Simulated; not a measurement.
Computed order of ionisation of plutonium. At each step one electron was removed from each of the four highest sub-shells of the ion before, moves of one valence electron (up to charge 6) and mostly the configuration listed by NIST too were tried, and the lowest configuration was kept. Level of theory: scalar-relativistic Kohn-Sham, PBEsol, spin-polarised, spherical densities, finite nucleus; Fermi nuclear charge, rms radius of each element as measured or else 0.836 A^(1/3) + 0.57 fm (a radial shooting solver on a logarithmic mesh with Libxc functionals). Open shells are filled with parallel spins first.

Pu: lowest configuration found [Rn] 5f6 7s2; NIST configuration same; margin to the next tried (eV) 1.495; IE (eV) 5.766; NIST IE (eV) 6.026; kind exp.
Pu+: lowest configuration found [Rn] 5f6 7s1; NIST configuration same; margin to the next tried (eV) 2.489; IE (eV) 12.035; NIST IE (eV) 11.5; kind semi-emp.
Pu2+: lowest configuration found [Rn] 5f6; NIST configuration same; margin to the next tried (eV) 3.110; IE (eV) 22.819; NIST IE (eV) 21.1; kind semi-emp.
Pu3+: lowest configuration found [Rn] 5f5; NIST configuration same; margin to the next tried (eV) 7.413; IE (eV) 36.796; NIST IE (eV) 35.0; kind semi-emp.
Pu4+: lowest configuration found [Rn] 5f4; NIST configuration same; margin to the next tried (eV) 11.399; IE (eV) 52.118; NIST IE (eV) 49; kind theory
Pu5+: lowest configuration found [Rn] 5f3; NIST configuration same; margin to the next tried (eV) 13.859; IE (eV) 68.572; NIST IE (eV) 80; kind theory
Pu6+: lowest configuration found [Rn] 5f2; NIST configuration [Hg] 5f3 6p5 lies 11.976 eV higher; margin to the next tried (eV) 11.976; IE (eV) 86.015; NIST IE (eV) 95; kind theory
Pu7+: lowest configuration found [Rn] 5f1; NIST configuration differs (not computed); margin to the next tried (eV) 9.838; IE (eV) 104.35; NIST IE (eV) 109; kind theory
Pu8+: lowest configuration found [Rn]; NIST configuration differs (not computed); margin to the next tried (eV) 7.479; IE (eV) 128.41; NIST IE (eV) 124; kind theory
Pu9+: lowest configuration found [Hg] 6p5; NIST configuration differs (not computed); margin to the next tried (eV) 35.012; IE (eV) 142.83; NIST IE (eV) 139; kind theory
Pu10+: lowest configuration found [Hg] 6p4; NIST configuration differs (not computed); margin to the next tried (eV) 36.013; IE (eV) 157.28; NIST IE (eV) 159; kind theory
Pu11+: lowest configuration found [Hg] 6p3; NIST configuration differs (not computed); margin to the next tried (eV) 37.085; IE (eV) 176.16; NIST IE (eV) 179; kind theory
Pu12+: lowest configuration found [Hg] 6p2; NIST configuration same; margin to the next tried (eV) 33.743; IE (eV) 191.54; NIST IE (eV) 200; kind theory
Pu13+: lowest configuration found [Hg] 6p1; NIST configuration same; margin to the next tried (eV) 35.758; IE (eV) 206.88; NIST IE (eV) 219; kind theory

Reference values: NIST Atomic Spectra Database (exp. = measured, semi-emp. = semi-empirical, theory = theoretical value adopted there). Open shells are spherical and high-spin; term and fine-structure splittings are not resolved. Spin-orbit splitting is averaged out at the scalar-relativistic level.

Beside tabulated values, note that scalar-relativistic runs lack spin-orbit coupling.

Timing: 15 timed runs behind this took 0.31 to 4.2 s of wall time each (median 0.33 s), on one thread (processor not recorded).
